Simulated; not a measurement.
Coupled-cluster diagnostics for BeMe(CF3) (C2H3BeF3).

Geometry of the singlet (PBE0-D4/def2-SVP):

Cartesian coordinates in Å:
```
Be 0.0692 0.0088 0.0065
C 1.7041 -0.0279 0.3077
H 2.1382 0.9854 0.3777
H 2.2609 -0.5592 -0.4847
H 1.9365 -0.5403 1.2584
C -1.6434 0.0315 -0.2991
F -2.3419 0.6209 0.6954
F -2.1550 -1.2126 -0.4316
F -1.9686 0.6937 -1.4302
```

Correlated methods freeze 5 core orbitals.

Q: Estimate the CCSD(T) correlation energy, the shares of MP2 and (T), T1 and the reference's ⟨S²⟩ for: charge 0, singlet, own geometry in def2-TZVPP; and the rough time on 4 threads of Arm Neoverse V2 on a shared host.

A: 
```tsv
state	basis	correlation (eV)	MP2 share (%)	(T) share (%)	T1	⟨S²⟩ (pure)	wall time
charge 0, singlet, own geometry	def2-TZVPP	-32.888	94.8	3.1	0.012	0.00 (0.00)	3.3 min
```
Customary marks for T1 are 0.02 (closed shells), 0.045 (open shells) and about 0.05 (3d metals). T1 stays under 0.02 throughout.
